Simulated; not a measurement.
Reactions of C₃H₁₀SeSi, SMILES `CC[Se][SiH2]C`.

Calculated with an electronic-structure code (gas phase, PBE0-D4/def2-TZVP geometries, no zero-point term in ΔE). CCSD(T)/CBS is the MP2 limit (def2-TZVPP, def2-QZVPP) plus CCSD(T) − MP2 in def2-TZVPP, frozen cores. This one scheme is used for every species. Functionals use def2-TZVPP. B3LYP here is the variant with VWN-RPA as its local correlation; programs differ in this. Elements past krypton have def2 core potentials. For Ga, I, Se, Ti outer-core shells are correlated without core-valence functions, which leaves a few kJ/mol of doubt a bond. Scalar relativity is left out up to krypton. Each species was taken in one conformer, which may not be the lowest.

```json
{"reaction": "`CC[Se][SiH2]C` + `C=NC` → `C=NC[SiH2]C` + `CC[SeH]`", "PBE-D4 (kJ/mol)": "69", "HF/CBS(def2) (kJ/mol)": "69", "B3LYP-D4 (kJ/mol)": "68", "B2PLYP (kJ/mol)": "67", "CCSD(T)/CBS(def2) (kJ/mol)": "72"}
{"reaction": "`CC[Se][SiH2]C` + `CSS` → `C[SiH2]SSC` + `CC[SeH]`", "PBE-D4 (kJ/mol)": "-3", "HF/CBS(def2) (kJ/mol)": "1", "B3LYP-D4 (kJ/mol)": "-3", "B2PLYP (kJ/mol)": "-2", "CCSD(T)/CBS(def2) (kJ/mol)": "-1"}
{"reaction": "`CC[Se][SiH2]C` + `C=CC(O)(F)F` → `C=C[Se][SiH2]C` + `CCC(O)(F)F`", "PBE-D4 (kJ/mol)": "-14", "HF/CBS(def2) (kJ/mol)": "-9", "B3LYP-D4 (kJ/mol)": "-12", "B2PLYP (kJ/mol)": "-13", "CCSD(T)/CBS(def2) (kJ/mol)": "-12"}
{"reaction": "`CC[Se][SiH2]C` + `N[PH][AlH2]` → `CC[SeH]` + `C[SiH2]N[PH][AlH2]`", "PBE-D4 (kJ/mol)": "13", "HF/CBS(def2) (kJ/mol)": "-4", "B3LYP-D4 (kJ/mol)": "3", "B2PLYP (kJ/mol)": "3", "CCSD(T)/CBS(def2) (kJ/mol)": "7"}
{"reaction": "`CC[Se][SiH2]C` + `[SH][Ti]([Cl])([Cl])[Cl]` → `C[SiH2][S][Ti]([Cl])([Cl])[Cl]` + `CC[SeH]`", "PBE-D4 (kJ/mol)": "-17", "HF/CBS(def2) (kJ/mol)": "-10", "B3LYP-D4 (kJ/mol)": "-19", "B2PLYP (kJ/mol)": "-17", "CCSD(T)/CBS(def2) (kJ/mol)": "-20"}
{"reaction": "`CC[Se][SiH2]C` + SiH₄ → `CC[Se][SiH3]` + `C[SiH3]`", "PBE-D4 (kJ/mol)": "6", "HF/CBS(def2) (kJ/mol)": "0", "B3LYP-D4 (kJ/mol)": "6", "B2PLYP (kJ/mol)": "4", "CCSD(T)/CBS(def2) (kJ/mol)": "6"}
{"reaction": "`CC[Se][SiH2]C` + `BI` → `B[Se][SiH2]C` + `CCI`", "PBE-D4 (kJ/mol)": "-23", "HF/CBS(def2) (kJ/mol)": "-17", "B3LYP-D4 (kJ/mol)": "-22", "B2PLYP (kJ/mol)": "-22", "CCSD(T)/CBS(def2) (kJ/mol)": "-24"}
{"reaction": "`CC[Se][SiH2]C` + `C[Se]B(Cl)Cl` → `C[SiH2][Se][Se]C` + `CCB(Cl)Cl`", "PBE-D4 (kJ/mol)": "-4", "HF/CBS(def2) (kJ/mol)": "-14", "B3LYP-D4 (kJ/mol)": "-9", "B2PLYP (kJ/mol)": "-2", "CCSD(T)/CBS(def2) (kJ/mol)": "1"}
{"reaction": "`CC[Se][SiH2]C` + `C=[CH][GaH][Cl]` → `C=C[Se]CC` + `C[SiH2][GaH][Cl]`", "PBE-D4 (kJ/mol)": "59", "HF/CBS(def2) (kJ/mol)": "94", "B3LYP-D4 (kJ/mol)": "69", "B2PLYP (kJ/mol)": "75", "CCSD(T)/CBS(def2) (kJ/mol)": "81"}
{"reaction": "`CC[Se][SiH2]C` + `PS` → `C[SiH2]SP` + `CC[SeH]`", "PBE-D4 (kJ/mol)": "-1", "HF/CBS(def2) (kJ/mol)": "-1", "B3LYP-D4 (kJ/mol)": "-1", "B2PLYP (kJ/mol)": "-1", "CCSD(T)/CBS(def2) (kJ/mol)": "1"}
```

Largest T1 diagnostic: 0.026, for `[SH][Ti]([Cl])([Cl])[Cl]`, so its coupled-cluster energy is less sure.

Wall times of runs on species here (4 to 15 atoms): PBE-D4/def2-TZVPP single point (27 runs), 0.6 to 7 s each on 2 to 4 threads, plus one NVIDIA H100 GPU for 6 of the runs; PBE0-D4/def2-TZVPP single point (27 runs), 0.45 to 8.6 s each on 2 to 4 threads, plus one NVIDIA H100 GPU for 6 of the runs; CCSD(T)/def2-QZVPP single point (5 runs), 12 to 47 s each on 2 to 4 threads, plus one NVIDIA H100 GPU for 2 of the runs; MP2/def2-QZVPP single point (21 runs), 4.6 to 43 s each on 2 to 4 threads, plus one NVIDIA H100 GPU for 6 of the runs; CCSD(T)/def2-TZVPP single point (27 runs), 1 s to 17 min each on 2 to 4 threads, plus one NVIDIA H100 GPU for 7 of the runs; PBE0-D4/def2-TZVP vibrational analysis (21 runs), 7.5 s to 4.6 min each on 2 to 4 threads, plus one NVIDIA H100 GPU for 3 of the runs. They ran on various AMD EPYC, Arm Neoverse and Intel Xeon processors (where recorded). Some hosts and some GPUs were shared, so the times are rough. The program was a development build.
